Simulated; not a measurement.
Values are calculated unless marked as measured or tabulated.
The dysprosium ion Dy10+, configuration [Kr] 4d10 4f(5/2: 5, 7/2: 0) 5s2 5p(1/2: 2, 3/2: 1) (not the ground configuration). Level of theory: Dirac Kohn-Sham, relativistic LDA (MacDonald-Vosko exchange, VWN5 correlation), spin-unpolarised, spherical densities, finite nucleus; Fermi nuclear charge, rms radius 5.2218 fm (a radial shooting solver on a logarithmic mesh with Libxc functionals).

Normalised radial functions P(r) = r R(r) (large component), r in bohr:

```
   r/bohr * 4d3/2, o 4f5/2, + 4f7/2 (the largest magnitude, 1.36, reaches the edge; | marks zero, & curves that meet)
0.0009966                             &
 0.001499                             &
 0.002236                             &
 0.003362                             &
 0.005056                             &
 0.007604                             &
  0.01143                             &
   0.0172                             &*
  0.02565                             &*
  0.03858                             &  *
  0.05801                             &      *
  0.08724                             |&           *
   0.1312                             |   &            *
   0.1957                             |         &*
   0.2943                     *       |                 &
   0.4426  *                          |                        &
   0.6656    *                        |                      &
    1.001                  *          |             &
    1.493                           * |    &
    2.245                             *&
    3.377                             &
```

4d3/2: eigenvalue -348.82 eV, 1 radial node at r = 0.253 bohr, <r> = 0.584 bohr, 90 % of the charge inside 0.871 bohr. 4f5/2: eigenvalue -189.94 eV, 0 radial nodes, <r> = 0.653 bohr, 90 % of the charge inside 1.04 bohr. 4f7/2 (empty): eigenvalue -188.67 eV, 0 radial nodes, <r> = 0.658 bohr, 90 % of the charge inside 1.05 bohr.

Cost: the run behind this needed 0.16 s (wall time) on one thread (processor not recorded).
